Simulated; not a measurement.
Reactions of C$_{3}$H$_{7}$FSi (`CC([SiH3])=CF`).

Computed with an electronic-structure code on PBE0-D4/def2-TZVP structures; ΔE is electronic, products minus reactants. CBS: MP2 limit from def2 TZ/QZ plus the TZ coupled-cluster correction, frozen cores. This one scheme is used for every species, atoms too. Double bonds are as drawn, so ΔE can hold a change between cis and trans. DFT in def2-TZVPP. Open shells (•) are unrestricted, without spin–orbit coupling. Spin–orbit coupling would lower the free atoms: a little for C, F, Si. Bonds to As are less sure, by a few kJ/mol each and by 10 to 20 or more in all where they break to atoms, as the def2 sets lack core-valence functions. Scalar relativity is left out up to krypton. Each species was taken in one conformer, which may not be the lowest.

```tsv
reaction	CCSD(T)/CBS(def2) (eV)
`C/C([SiH3])=C\F` → `C[C@@H]1C[Si@@H]1F`	-1.53
`C/C([SiH3])=C\F` → `C=C([SiH3])CF`	?
`C/C([SiH3])=C\F` + NH₃ → `C/C([SiH3])=C\N` + H–F	-0.33
`C/C([SiH3])=C\F` → `C=C(C)[SiH2]F`	-2.11
`C/C([SiH3])=C\F` + `OC(O)=S` → `OC(=S)O[SiH3]` + `C/C=C\F`	?
`C/C([SiH3])=C\F` + `[OH][Al]([F])[F]` → `[F][Al]([F])[O][SiH3]` + `C/C=C\F`	?
`C/C([SiH3])=C\F` + `[SiH3]C[AsH2]` → `[SiH3]C[AsH][SiH3]` + `C/C=C\F`	-0.24
`C/C([SiH3])=C\F` + `C=N` → `C=N/C([SiH3])=C\F` + CH₄	0.09
`C/C([SiH3])=C\F` + CH₃OH → `CO/C(C)=C\F` + SiH₄	0.68
`C/C([SiH3])=C\F` → 3 C• + F• + 7 H• + Si•	46.87
```

Q: Fill in the missing values. (Best estimate.)

A: Computed: `C/C([SiH3])=C\F` → `C=C([SiH3])CF`: +0.18 eV; `C/C([SiH3])=C\F` + `OC(O)=S` → `OC(=S)O[SiH3]` + `C/C=C\F`: -0.95 eV; `C/C([SiH3])=C\F` + `[OH][Al]([F])[F]` → `[F][Al]([F])[O][SiH3]` + `C/C=C\F`: -1.06 eV.

Largest T1 diagnostic: 0.016, for `OC(O)=S`.

Wall times of runs on species here (2 to 14 atoms): PBE0-D4/def2-TZVPP single point (20 runs), 0.15 to 6 s each on 2 to 4 threads; CCSD(T)/def2-TZVPP single point (20 runs), 0.25 s to 6.6 min each on 2 to 4 threads, plus one NVIDIA H100 GPU for one of the runs. They ran on various AMD EPYC, Arm Neoverse and Intel Xeon processors (where recorded). Some hosts and some GPUs were shared, and the program was a development build.
